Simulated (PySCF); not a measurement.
Vibration and rotation of AtBr

RHF-CCSD(T) constants of AtBr, ¹Σ⁺ (singlet), closed shell (basis At cc-pVDZ-PP with ECP60, Br cc-pVDZ-PP with ECP10; scalar-relativistic core potentials; PySCF 2.14; masses 209.9871 and 78.9183 u):

| Item | Value |
| --- | --- |
| ωe | 221.4 cm⁻¹ |
| ωexe | 0.664 cm⁻¹ |
| Be | 0.042438 cm⁻¹ |
| αe | 0.000141 cm⁻¹ |
| D (centrifugal) | 6.24e-09 cm⁻¹ |
| De to At + Br | 1.54 eV |

(1) Give the vibrational terms G(v) and spacings up to v = 6.

(2) How well does the Morse estimate ωe²/(4ωexe) reproduce De, and what is D0?

Correlated steps freeze 8 core orbitals. Correlated levels converge slowly with the basis: in double zeta they bind strong bonds too weakly, by up to about 1 eV, and carry superposition errors of some tenths. Spin–orbit coupling is left out, which matters for elements this heavy, above all for dissociation energies. Where the molecule has an RHF reference, its open-shell atoms are computed with UHF.

Answers

(1) G(v) = ωe(v+½) − ωexe(v+½)².

```json
{"v": "0", "G(v) (cm⁻¹)": "110.5", "G(v) − G(v−1)": "", "Bv (cm⁻¹)": "0.04237"}
{"v": "1", "G(v) (cm⁻¹)": "330.6", "G(v) − G(v−1)": "220.1", "Bv (cm⁻¹)": "0.04223"}
{"v": "2", "G(v) (cm⁻¹)": "549.4", "G(v) − G(v−1)": "218.7", "Bv (cm⁻¹)": "0.04209"}
{"v": "3", "G(v) (cm⁻¹)": "766.8", "G(v) − G(v−1)": "217.4", "Bv (cm⁻¹)": "0.04194"}
{"v": "4", "G(v) (cm⁻¹)": "982.9", "G(v) − G(v−1)": "216.1", "Bv (cm⁻¹)": "0.04180"}
{"v": "5", "G(v) (cm⁻¹)": "1197.6", "G(v) − G(v−1)": "214.8", "Bv (cm⁻¹)": "0.04166"}
{"v": "6", "G(v) (cm⁻¹)": "1411.0", "G(v) − G(v−1)": "213.4", "Bv (cm⁻¹)": "0.04152"}
```

(2) It gives 2.29 eV, 149 % of the computed De. D0 = De − G(0) = 1.54 − 0.01 = 1.53 eV.
